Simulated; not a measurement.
Question: Hs9+, configuration [Hg] 5f13 6p5 6f1 (not the ground configuration). All-electron calculation, Dirac Kohn-Sham, PBE, spin-unpolarised, spherical densities, finite nucleus; open shells fill j = l - 1/2 first; Fermi nuclear charge, rms radius 5.97 fm (estimated from 0.836 A^(1/3) + 0.57 fm). Program: a radial shooting solver on a logarithmic mesh with Libxc functionals. Some entries of the table are withheld. Estimate them.

| orbital | occ. | eigenvalue (eV) | <r> (bohr) |
|---|---|---|---|
| 1s1/2 | 2 | -173613.8 | 0.01052 |
| 2s1/2 | 2 | -34763.02 | 0.04319 |
| 2p1/2 | 2 | -33814.27 | 0.03386 |
| 2p3/2 | 4 | -24982.28 | 0.04655 |
| 3s1/2 | 2 | -9313.392 | 0.1139 |
| 3p1/2 | 2 | -8854.717 | 0.1056 |
| 3p3/2 | 4 | -6737.391 | 0.1282 |
| 3d3/2 | 4 | -6017.692 | 0.1095 |
| 3d5/2 | 6 | -5639.368 | 0.1158 |
| 4s1/2 | 2 | -2698.191 | 0.2446 |
| 4p1/2 | 2 | (1) | 0.2404 |
| 4p3/2 | 4 | (2) | 0.2822 |
| 4d3/2 | 4 | -1536.463 | 0.2741 |
| 4d5/2 | 6 | -1436.787 | 0.2854 |
| 4f5/2 | 6 | (3) | (4) |
| 4f7/2 | 8 | (5) | (6) |
| 5s1/2 | 2 | -771.5186 | 0.4878 |
| 5p1/2 | 2 | (7) | 0.4975 |
| 5p3/2 | 4 | (8) | 0.5809 |
| 5d3/2 | 4 | -368.2142 | 0.6194 |
| 5d5/2 | 6 | -344.1926 | 0.6450 |
| 6s1/2 | 2 | -234.7649 | 0.9966 |
| 6p1/2 | 2 | -200.5076 | 1.060 |
| 5f5/2 | 6 | -179.7082 | (9) |
| 5f7/2 | 7 | -174.9229 | (10) |
| 6p3/2 | 3 | -164.4217 | 1.241 |
| 6d3/2 | 0 | -120.5646 | 1.451 |
| 6d5/2 | 0 | -116.2803 | 1.503 |
| 7s1/2 | 0 | -104.8811 | 1.924 |
| 6f5/2 | 1 | -73.9330 | 2.035 |
| 6f7/2 | 0 | -73.2180 | 2.060 |

Answer: 
(1) 4p1/2 eigenvalue (eV): -2476.759
(2) 4p3/2 eigenvalue (eV): -1882.483
(3) 4f5/2 eigenvalue (eV): -981.6605
(4) 4f5/2 <r> (bohr): 0.2654
(5) 4f7/2 eigenvalue (eV): -952.7944
(6) 4f7/2 <r> (bohr): 0.2707
(7) 5p1/2 eigenvalue (eV): -674.8175
(8) 5p3/2 eigenvalue (eV): -509.6073
(9) 5f5/2 <r> (bohr): 0.7643
(10) 5f7/2 <r> (bohr): 0.7806

The run behind this needed 0.29 s on one thread (processor not recorded).
